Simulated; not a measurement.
Reactions of `ClBBr`.

Computed with an electronic-structure code on PBE0-D4/def2-TZVP structures; ΔE is electronic, products minus reactants. CCSD(T)/CBS adds triple-zeta CCSD(T) − MP2 to the extrapolated MP2 energy (def2 sets, frozen cores). This one scheme is used for every species, atoms too. DFT in def2-TZVPP. Open shells (•) are unrestricted, without spin–orbit coupling. Spin–orbit coupling would lower the free atoms: a little for Cl. For Br, Se outer-core shells are correlated without core-valence functions, so the limit isn't a true one: a few kJ/mol of doubt a bond, and 10 to 20 or more in all where bonds break to atoms. Scalar relativity is left out up to krypton. One conformer a species, not always the lowest.

| reaction | ωB97M-V (kJ/mol) | CCSD/CBS(def2) (kJ/mol) | CCSD(T)/CBS(def2) (kJ/mol) |
| --- | --- | --- | --- |
| `ClBBr` + H₂O → `OBCl` + HBr | -70 | -62 | -60 |
| `ClBBr` + `[OH]`• → `Cl[B]Br`• + H₂O | -56 | -64 | -70 |
| `ClBBr` + acetaldehyde → `O=CCBCl` + HBr | 69 | 72 | 73 |
| `ClBBr` + `S=C=CCl` → `S=C=CBBr` + Cl₂ | 106 | 109 | 107 |
| `ClBBr` + `C[SeH]` → `C[Se]BCl` + HBr | -1 | -2 | -4 |
| `ClBBr` + HBr → `BrBBr` + HCl | 12 | 7 | 7 |
| `ClBBr` → `[BH]Br`• + Cl• | 529 | 508 | 520 |
| `ClBBr` + `BC(C)=C=C` → `C=C=C(C)BCl` + `BBr` | -14 | -16 | -16 |
| `ClBBr` + `CC(O)(F)F` → `CC(O)(F)BCl` + `FBr` | 324 | 332 | 328 |

Largest T1 diagnostic: 0.015, for `S=C=CCl`.

Wall-clock times of runs on species here (2 to 12 atoms): PBE0-D4/def2-TZVPP single point (22 runs), 0.2 to 4.1 s each; PBE0-D4/def2-TZVP vibrational analysis (20 runs), 0.8 s to 4 min each. They ran on 2 to 4 threads of various AMD EPYC and Arm Neoverse processors (where recorded). Some hosts were shared, and the program was a development build.
